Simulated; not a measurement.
Db3+, configuration [Xe] 4f14 5d10 5f14 6p6 6d2 7s2 (not the ground configuration).

All-electron calculation, scalar-relativistic Kohn-Sham, exchange-only B88, spin-polarised, spherical densities, finite nucleus; open shells are filled with parallel spins first (spin-orbit coupling, left out, can overturn this in heavy ions); Fermi nuclear charge, rms radius 5.96 fm (estimated from 0.836 A^(1/3) + 0.57 fm). Program: a radial shooting solver on a logarithmic mesh with Libxc functionals.

Energy parts (eV):
total: -1073105.46
kinetic: 1350792.85
electron-nucleus: -2793880.04
Hartree: 386236.84
exchange: -16255.12

Orbitals (lengths in bohr, moments of r in powers of bohr; <r^-3> diverges for s and p1/2):
[
 {"orbital": "1s down", "occ.": "1", "eigenvalue (eV)": "-161682.4", "<r^4>": "9.315e-08", "<1/r>": "159.7", "<r^-3>": "-", "<r^2>": "0.0001756"},
 {"orbital": "1s up", "occ.": "1", "eigenvalue (eV)": "-161682.4", "<r^4>": "9.315e-08", "<1/r>": "159.7", "<r^-3>": "-", "<r^2>": "0.0001756"},
 {"orbital": "2s up", "occ.": "1", "eigenvalue (eV)": "-31942.73", "<r^4>": "0.00001185", "<1/r>": "37.73", "<r^-3>": "-", "<r^2>": "0.002575"},
 {"orbital": "2s down", "occ.": "1", "eigenvalue (eV)": "-31942.67", "<r^4>": "0.00001185", "<1/r>": "37.73", "<r^-3>": "-", "<r^2>": "0.002575"},
 {"orbital": "2p up", "occ.": "3", "eigenvalue (eV)": "-25046.42", "<r^4>": "0.00001275", "<1/r>": "28.72", "<r^-3>": "85380", "<r^2>": "0.002515"},
 {"orbital": "2p down", "occ.": "3", "eigenvalue (eV)": "-25046.37", "<r^4>": "0.00001275", "<1/r>": "28.72", "<r^-3>": "85380", "<r^2>": "0.002515"},
 {"orbital": "3s up", "occ.": "1", "eigenvalue (eV)": "-8425.111", "<r^4>": "0.0004178", "<1/r>": "13.66", "<r^-3>": "-", "<r^2>": "0.01660"},
 {"orbital": "3s down", "occ.": "1", "eigenvalue (eV)": "-8425.095", "<r^4>": "0.0004178", "<1/r>": "13.66", "<r^-3>": "-", "<r^2>": "0.01660"},
 {"orbital": "3p up", "occ.": "3", "eigenvalue (eV)": "-6564.826", "<r^4>": "0.0005654", "<1/r>": "11.20", "<r^-3>": "21850", "<r^2>": "0.01900"},
 {"orbital": "3p down", "occ.": "3", "eigenvalue (eV)": "-6564.810", "<r^4>": "0.0005654", "<1/r>": "11.20", "<r^-3>": "21850", "<r^2>": "0.01900"},
 {"orbital": "3d up", "occ.": "5", "eigenvalue (eV)": "-5274.191", "<r^4>": "0.0004477", "<1/r>": "10.19", "<r^-3>": "2103", "<r^2>": "0.01606"},
 {"orbital": "3d down", "occ.": "5", "eigenvalue (eV)": "-5274.154", "<r^4>": "0.0004477", "<1/r>": "10.19", "<r^-3>": "2103", "<r^2>": "0.01606"},
 {"orbital": "4s up", "occ.": "1", "eigenvalue (eV)": "-2339.014", "<r^4>": "0.007943", "<1/r>": "5.990", "<r^-3>": "-", "<r^2>": "0.07468"},
 {"orbital": "4s down", "occ.": "1", "eigenvalue (eV)": "-2338.967", "<r^4>": "0.007943", "<1/r>": "5.990", "<r^-3>": "-", "<r^2>": "0.07468"},
 {"orbital": "4p up", "occ.": "3", "eigenvalue (eV)": "-1735.092", "<r^4>": "0.01204", "<1/r>": "5.039", "<r^-3>": "6149", "<r^2>": "0.09124"},
 {"orbital": "4p down", "occ.": "3", "eigenvalue (eV)": "-1735.049", "<r^4>": "0.01204", "<1/r>": "5.039", "<r^-3>": "6149", "<r^2>": "0.09124"},
 {"orbital": "4d up", "occ.": "5", "eigenvalue (eV)": "-1243.231", "<r^4>": "0.01469", "<1/r>": "4.531", "<r^-3>": "552.7", "<r^2>": "0.09842"},
 {"orbital": "4d down", "occ.": "5", "eigenvalue (eV)": "-1243.179", "<r^4>": "0.01469", "<1/r>": "4.531", "<r^-3>": "552.7", "<r^2>": "0.09841"},
 {"orbital": "4f up", "occ.": "7", "eigenvalue (eV)": "-762.1737", "<r^4>": "0.01413", "<1/r>": "4.186", "<r^-3>": "128.8", "<r^2>": "0.09105"},
 {"orbital": "4f down", "occ.": "7", "eigenvalue (eV)": "-762.1255", "<r^4>": "0.01413", "<1/r>": "4.187", "<r^-3>": "128.8", "<r^2>": "0.09105"},
 {"orbital": "5s up", "occ.": "1", "eigenvalue (eV)": "-590.9506", "<r^4>": "0.1226", "<1/r>": "2.805", "<r^-3>": "-", "<r^2>": "0.2969"},
 {"orbital": "5s down", "occ.": "1", "eigenvalue (eV)": "-590.8330", "<r^4>": "0.1226", "<1/r>": "2.804", "<r^-3>": "-", "<r^2>": "0.2969"},
 {"orbital": "5p up", "occ.": "3", "eigenvalue (eV)": "-394.1023", "<r^4>": "0.2146", "<1/r>": "2.347", "<r^-3>": "1659", "<r^2>": "0.3895"},
 {"orbital": "5p down", "occ.": "3", "eigenvalue (eV)": "-394.0015", "<r^4>": "0.2145", "<1/r>": "2.347", "<r^-3>": "1659", "<r^2>": "0.3895"},
 {"orbital": "5d up", "occ.": "5", "eigenvalue (eV)": "-221.1452", "<r^4>": "0.3925", "<1/r>": "1.986", "<r^-3>": "127.8", "<r^2>": "0.5142"},
 {"orbital": "5d down", "occ.": "5", "eigenvalue (eV)": "-221.0389", "<r^4>": "0.3912", "<1/r>": "1.986", "<r^-3>": "127.8", "<r^2>": "0.5137"},
 {"orbital": "6p up", "occ.": "3", "eigenvalue (eV)": "-72.7440", "<r^4>": "6.148", "<1/r>": "0.9576", "<r^-3>": "293.1", "<r^2>": "2.060"},
 {"orbital": "6p down", "occ.": "3", "eigenvalue (eV)": "-71.4872", "<r^4>": "6.028", "<1/r>": "0.9648", "<r^-3>": "299.1", "<r^2>": "2.037"},
 {"orbital": "5f up", "occ.": "7", "eigenvalue (eV)": "-62.4804", "<r^4>": "1.473", "<1/r>": "1.492", "<r^-3>": "18.67", "<r^2>": "0.9047"},
 {"orbital": "5f down", "occ.": "7", "eigenvalue (eV)": "-62.1397", "<r^4>": "1.424", "<1/r>": "1.498", "<r^-3>": "18.82", "<r^2>": "0.8930"},
 {"orbital": "6d up", "occ.": "2", "eigenvalue (eV)": "-33.0515", "<r^4>": "25.63", "<1/r>": "0.6682", "<r^-3>": "13.71", "<r^2>": "4.069"},
 {"orbital": "7s up", "occ.": "1", "eigenvalue (eV)": "-31.8845", "<r^4>": "66.15", "<1/r>": "0.5123", "<r^-3>": "-", "<r^2>": "6.862"},
 {"orbital": "6d down", "occ.": "0", "eigenvalue (eV)": "-31.3852", "<r^4>": "26.91", "<1/r>": "0.6671", "<r^-3>": "13.76", "<r^2>": "4.135"},
 {"orbital": "7s down", "occ.": "1", "eigenvalue (eV)": "-30.5272", "<r^4>": "71.20", "<1/r>": "0.5021", "<r^-3>": "-", "<r^2>": "7.097"}
]

The highest occupied level is 7s down at -30.527 eV. The configuration is held as typed, so some empty levels lie below it. The electron density at the nucleus is 2.137e+07 e/bohr^3 (large components only). The spin density at the nucleus is 62.99 e/bohr^3 (1s 0.13, 2s -3.26, 3s 1.29, 4s 1.88, 5s 0.91, 7s 62.04). Spin moment in Bohr magnetons: 2.

Run time: the calculation behind this took 0.44 s (wall time) on one thread (processor not recorded).
